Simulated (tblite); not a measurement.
C₂H₁₄GeSi₃.
Numbering: `[CH3:1][CH2:2][Si@H:3]([SiH3:4])[SiH2:5][GeH3:6]` (hydrogens: H7, H8, H9 on C1; H10, H11 on C2; H12 on Si3; H13, H14, H15 on Si4; H16, H17 on Si5; H18, H19, H20 on Ge6)

Computed with GFN2-xTB (tblite), gas phase: L-BFGS steps from a force-field or distance-geometry start until the largest atomic force falls under 0.01 eV/Å.

Step 16: E = -503.3972 eV
```
atom  x, y, z in Å  |  force x, y, z in eV/Å
C1     -1.9286   -1.7906   -0.0568    0.004   0.008   0.014
C2     -1.0875   -0.9063   -0.9675   -0.005  -0.023   0.024
Si3    -0.8290    0.8579   -0.2617   -0.002  -0.026   0.021
Si4     0.4441    2.0678   -1.7798    0.025   0.038  -0.039
Si5     0.2987    0.6481    1.7728   -0.032   0.030   0.047
Ge6     2.2921   -0.5137    1.3678   -0.009   0.004   0.026
H7     -2.0934   -2.7726   -0.5007    0.014   0.036   0.023
H8     -1.4322   -1.9286    0.9031   -0.010  -0.020  -0.004
H9     -2.8988   -1.3328    0.1279    0.004  -0.025  -0.012
H10    -0.1088   -1.3733   -1.1103   -0.019  -0.015  -0.030
H11    -1.5580   -0.8638   -1.9522    0.019   0.029   0.021
H12    -2.1912    1.4048   -0.0620    0.031   0.004  -0.017
H13    -0.1663    2.2507   -3.0972   -0.008   0.020  -0.020
H14     1.7447    1.4311   -2.0130   -0.020  -0.008  -0.006
H15     0.7327    3.4015   -1.2481   -0.018   0.020  -0.013
H16    -0.4061   -0.0033    2.8883    0.023  -0.029  -0.038
H17     0.6526    1.9689    2.3157    0.017  -0.020  -0.023
H18     3.2349   -0.7427    2.5155   -0.001  -0.010   0.006
H19     2.1070   -1.9032    0.8221    0.005  -0.014   0.008
H20     3.1878    0.1107    0.3330   -0.020   0.001   0.013
```

Step 17: E = -503.3977 eV
```
atom  x, y, z in Å  |  force x, y, z in eV/Å
C1     -1.9289   -1.7907   -0.0560    0.014   0.015   0.002
C2     -1.0876   -0.9066   -0.9669    0.001  -0.002   0.022
Si3    -0.8286    0.8584   -0.2596    0.021  -0.042  -0.026
Si4     0.4445    2.0690   -1.7811    0.006   0.023  -0.026
Si5     0.2983    0.6484    1.7741   -0.013   0.013   0.012
Ge6     2.2917   -0.5138    1.3687   -0.005  -0.003   0.020
H7     -2.0928   -2.7722   -0.5006    0.009   0.021   0.020
H8     -1.4322   -1.9292    0.9035   -0.012  -0.017   0.000
H9     -2.8994   -1.3335    0.1278    0.004  -0.022  -0.007
H10    -0.1091   -1.3739   -1.1111   -0.023  -0.012  -0.023
H11    -1.5580   -0.8632   -1.9520    0.018   0.030   0.033
H12    -2.1901    1.4043   -0.0634    0.012   0.013  -0.010
H13    -0.1662    2.2521   -3.0989   -0.005   0.017  -0.010
H14     1.7443    1.4307   -2.0136   -0.019  -0.005  -0.007
H15     0.7322    3.4028   -1.2489   -0.015   0.020  -0.015
H16    -0.4048   -0.0033    2.8873    0.002  -0.044  -0.007
H17     0.6525    1.9674    2.3155    0.025   0.010  -0.009
H18     3.2353   -0.7432    2.5161   -0.003  -0.009   0.003
H19     2.1069   -1.9040    0.8226    0.005  -0.004   0.011
H20     3.1870    0.1113    0.3335   -0.022  -0.001   0.017
```

Step 18: E = -503.3981 eV
```
atom  x, y, z in Å  |  force x, y, z in eV/Å
C1     -1.9290   -1.7907   -0.0554    0.016   0.012  -0.003
C2     -1.0878   -0.9069   -0.9660    0.010   0.014   0.014
Si3    -0.8279    0.8582   -0.2584    0.037  -0.033  -0.054
Si4     0.4449    2.0705   -1.7828   -0.014   0.008  -0.009
Si5     0.2976    0.6487    1.7754    0.004  -0.003  -0.019
Ge6     2.2912   -0.5140    1.3700   -0.007  -0.009   0.014
H7     -2.0921   -2.7715   -0.5001    0.005   0.000   0.011
H8     -1.4325   -1.9301    0.9038   -0.009  -0.012   0.010
H9     -2.8999   -1.3346    0.1276   -0.002  -0.013  -0.002
H10    -0.1099   -1.3747   -1.1122   -0.017  -0.014  -0.015
H11    -1.5578   -0.8622   -1.9511    0.010   0.029   0.033
H12    -2.1892    1.4039   -0.0648    0.004   0.016  -0.006
H13    -0.1660    2.2539   -3.1008   -0.003   0.016  -0.005
H14     1.7437    1.4305   -2.0145   -0.014  -0.004  -0.008
H15     0.7315    3.4043   -1.2502   -0.013   0.019  -0.015
H16    -0.4035   -0.0041    2.8868   -0.014  -0.054   0.016
H17     0.6528    1.9664    2.3155    0.029   0.033   0.002
H18     3.2358   -0.7440    2.5166   -0.003  -0.008   0.004
H19     2.1071   -1.9047    0.8232    0.005   0.004   0.014
H20     3.1859    0.1115    0.3344   -0.022  -0.002   0.018
```

Step 19: E = -503.3987 eV
```
atom  x, y, z in Å  |  force x, y, z in eV/Å
C1     -1.9289   -1.7904   -0.0545    0.012   0.002  -0.003
C2     -1.0878   -0.9070   -0.9645    0.019   0.023   0.001
Si3    -0.8263    0.8574   -0.2580    0.044  -0.004  -0.068
Si4     0.4450    2.0729   -1.7853   -0.033  -0.009   0.010
Si5     0.2971    0.6490    1.7768    0.016  -0.017  -0.042
Ge6     2.2906   -0.5146    1.3721   -0.009  -0.014   0.008
H7     -2.0911   -2.7706   -0.4993    0.002  -0.024  -0.003
H8     -1.4332   -1.9315    0.9044   -0.004  -0.004   0.022
H9     -2.9006   -1.3365    0.1274   -0.007   0.000   0.005
H10    -0.1114   -1.3759   -1.1139   -0.002  -0.018  -0.004
H11    -1.5574   -0.8602   -1.9493   -0.007   0.028   0.023
H12    -2.1880    1.4036   -0.0670    0.005   0.016  -0.003
H13    -0.1655    2.2568   -3.1037   -0.002   0.013   0.000
H14     1.7425    1.4303   -2.0160   -0.009   0.000  -0.010
H15     0.7304    3.4069   -1.2524   -0.011   0.016  -0.016
H16    -0.4020   -0.0061    2.8867   -0.026  -0.058   0.032
H17     0.6536    1.9655    2.3158    0.030   0.050   0.011
H18     3.2365   -0.7453    2.5173   -0.002  -0.007   0.006
H19     2.1075   -1.9056    0.8244    0.004   0.010   0.016
H20     3.1840    0.1120    0.3360   -0.020  -0.002   0.017
```

Problem. Estimate the geometry and energy of step 20. (The exact step hangs on the optimiser's Hessian estimate; all steps are aligned on step 19, rigid shifts and turns removed.)

Solution. E = -503.3994 eV, largest force 0.082 eV/Å
```
atom  x, y, z in Å  |  force x, y, z in eV/Å
C1     -1.9286   -1.7901   -0.0533    0.003  -0.013   0.000
C2     -1.0875   -0.9068   -0.9625    0.024   0.018  -0.013
Si3    -0.8233    0.8565   -0.2586    0.036   0.036  -0.064
Si4     0.4446    2.0758   -1.7886   -0.041  -0.020   0.023
Si5     0.2970    0.6488    1.7780    0.019  -0.023  -0.044
Ge6     2.2898   -0.5158    1.3750   -0.008  -0.017   0.003
H7     -2.0896   -2.7698   -0.4985    0.000  -0.042  -0.015
H8     -1.4342   -1.9334    0.9057    0.000   0.007   0.029
H9     -2.9016   -1.3389    0.1273   -0.007   0.014   0.010
H10    -0.1134   -1.3779   -1.1161    0.018  -0.022   0.006
H11    -1.5571   -0.8571   -1.9465   -0.027   0.023   0.005
H12    -2.1861    1.4033   -0.0701    0.016   0.012  -0.001
H13    -0.1649    2.2609   -3.1075   -0.003   0.010   0.005
H14     1.7407    1.4299   -2.0182   -0.006   0.007  -0.012
H15     0.7286    3.4106   -1.2557   -0.009   0.006  -0.017
H16    -0.4004   -0.0096    2.8870   -0.030  -0.050   0.033
H17     0.6551    1.9651    2.3163    0.026   0.049   0.014
H18     3.2372   -0.7471    2.5185   -0.001  -0.005   0.008
H19     2.1079   -1.9067    0.8264    0.004   0.012   0.016
H20     3.1809    0.1127    0.3383   -0.015  -0.003   0.015
```

The energy changes by -0.0007 eV. The first-order estimate −F·Δx gives -0.0009 eV and the mean of the old and new forces, exact on a quadratic surface, -0.0007 eV. The step makes an angle of 66° with the force vector and moves no atom by more than 0.006 Å.

What follows is the cost of the whole relaxation. Hardware: Arm Neoverse N1, one thread, no GPU, shared host. Cost: 2.1 s.
